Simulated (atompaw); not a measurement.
# Sr (Z = 38): PAW (atompaw) pseudisation with PBE, scalar-relativistic reference atom.

```
Element                 : Sr (Z = 38)
Generator               : atompaw 4.2.0.5
Type                    : PAW
Functional              : PBE
Relativity              : scalar-relativistic
Frozen core             : [Ar] 3d10 4s2
Valence charge          : 8
Reference configuration : 4p6 4d0 5s1 5p0 (charge +1)
Partial waves           : 5s (bound): rc 3.00 bohr; 5s channel at 2.6 Ry: rc 3.00 bohr; 4p (bound): rc 1.90 bohr; 5p (bound, empty): rc 3.00 bohr; 4d (bound, empty): rc 3.00 bohr; 4d channel at 0.55 Ry: rc 3.00 bohr
Local potential         : troulliermartins scheme with l = 3 at 0 Ry, radius 2.75 bohr
Core correction         : smooth core density matched at 2.60 bohr
Augmentation charge     : sinc compensation charge, radius 2.80 bohr; PAW radius 3.00 bohr; waves and projectors: custom polynom gramschmidtortho
```

All-electron outer shells of the reference configuration (PBE, scalar-relativistic, ld1.x):

| shell | level (eV) | outermost node (bohr) | outermost maximum (bohr) |
| --- | --- | --- | --- |
| 4s | -47.23 | 0.59 | 1.19 |
| 4p | -29.11 | 0.61 | 1.33 |
| 5s | -8.35 | 1.64 | 3.45 |
| 4d | -6.79 | 0.65 | 1.99 |
| 5p | -5.42 | 1.92 | 4.26 |

Results:

```json
{"Cutoffs needed": "18 Ry and 30 Ry (the cutoffs (Ry, on a coarse ladder) from which the occupation-weighted sum of valence levels, in a spherical-Bessel basis at the reference potential, stays within 10 and 1 mRy of its value at 400 Ry)", "Ghost test": "ghost state, extra bound levels that the all-electron valence spectrum of the same l lacks: s at -88.6 eV; a true bound ghost makes a file unfit for plane-wave use (spherical-Bessel basis up to 400 Ry, 20 bohr box)", "Lowest eigenvalue of the overlap operator": "0.09 (s channel)", "Overlap eigenvalues printed by atompaw (projector basis)": "0.0139, 0.27, 0.574, 47.7, 1.11e+03, 1.29e+04", "Share of each valence orbital outside the PAW sphere": "5s 75 %, 4p 2 %, 5p 90 %, 4d 37 %"}
```

Generation and tests took about 7.7 s on one core of a shared server CPU.
